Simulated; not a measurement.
Fr73+, 14 electrons, occupied as [He] 2s2 2p4 3s2 3p2 4p2 (not the ground configuration). Method: non-relativistic Kohn-Sham, SCAN, spin-unpolarised, spherical densities, point nucleus; meta-GGA in the generalised Kohn-Sham scheme; relativity is left out, which matters for an element this heavy; computed with a radial shooting solver on a logarithmic mesh with Libxc functionals.

Local quantities along the radius. ELF = 1/(1 + alpha^2) is the electron localisation function; alpha = (tau - tau_W)/tau_unif compares the Pauli kinetic energy density with that of the uniform gas.

```
   r/bohr * ELF (the largest magnitude, 1, reaches the edge; | marks zero)
 0.001308 |                                                      *
 0.001663 |                                                      *
 0.002097 |                                                      *
 0.002645 |                                                      *
 0.003336 |                                                      *
  0.00424 |                                                      *
 0.005348 |                                                      *
 0.006744 |                                                      *
 0.008505 |                                                      *
  0.01073 |                                                     *
  0.01363 |                                                 *
   0.0172 |                                     *
  0.02169 |                    *
  0.02735 |             *
  0.03477 |                    *
  0.04384 |                                  *
  0.05529 |                                          *
  0.06973 |                                   *
  0.08864 |          *
   0.1118 |       *
    0.141 |                         *
   0.1778 |                     *
    0.226 |    *
    0.285 |         *
   0.3595 |                    *
   0.4533 |         *
   0.5763 |*
   0.7268 *
```

On this mesh the ELF has minima near r = 0.027, 0.099, 0.23 bohr, which separate the shells, and maxima near 0.055 (0.78), 0.16 (0.54), 0.36 (0.38).

Run time: the run behind this took 0.08 s of wall time on one thread (processor not recorded).
